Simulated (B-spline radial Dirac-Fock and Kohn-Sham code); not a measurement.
# Relativistic shifts of the levels of Pu²⁺

System: Pu²⁺, configuration [Rn] 5f6.

Both columns are ΔSCF binding energies of the configuration average from a radial atomic solver: non-relativistic Hartree-Fock with a point nucleus, and Dirac-Fock with a finite nucleus and the Coulomb interaction alone, averaged over the two j levels with weights 2j+1.

| shell | Hartree-Fock (eV) | Dirac-Fock (eV) | shift (eV) | shift (%) |
| --- | --- | --- | --- | --- |
| 1s | 105669.0 | 122592.5 | +16923.52 | +16.02 |
| 2s | 18552.3 | 23241.7 | +4689.40 | +25.28 |
| 2p | 17936.3 | 19555.6 | +1619.21 | +9.03 |
| 3s | 4770.3 | 5981.6 | +1211.31 | +25.39 |
| 3p | 4468.5 | 4934.6 | +466.13 | +10.43 |
| 3d | 3910.5 | 3881.2 | -29.26 | -0.75 |
| 4s | 1257.1 | 1589.4 | +332.30 | +26.43 |
| 4p | 1115.6 | 1238.2 | +122.60 | +10.99 |
| 4d | 853.4 | 842.4 | -11.03 | -1.29 |
| 4f | 488.0 | 447.9 | -40.12 | -8.22 |
| 5s | 294.1 | 375.5 | +81.42 | +27.68 |
| 5p | 236.6 | 262.5 | +25.88 | +10.94 |
| 5d | 134.8 | 129.1 | -5.67 | -4.20 |
| 5f | 24.71 | 18.16 | -6.55 | -26.51 |
| 6s | 55.33 | 70.48 | +15.15 | +27.38 |
| 6p | 37.52 | 41.05 | +3.53 | +9.40 |

Relativity binds 1s, 2s, 2p, 3s, 3p, 4s, 4p, 5s, 5p, 6s, 6p more strongly, among those listed most of all 5s in relative terms, and 3d, 4d, 4f, 5d, 5f more weakly, because the contracted s and p shells screen the nucleus better.

Values without a named source are computed, but for edge energies of neutral atoms, which are taken from tables.
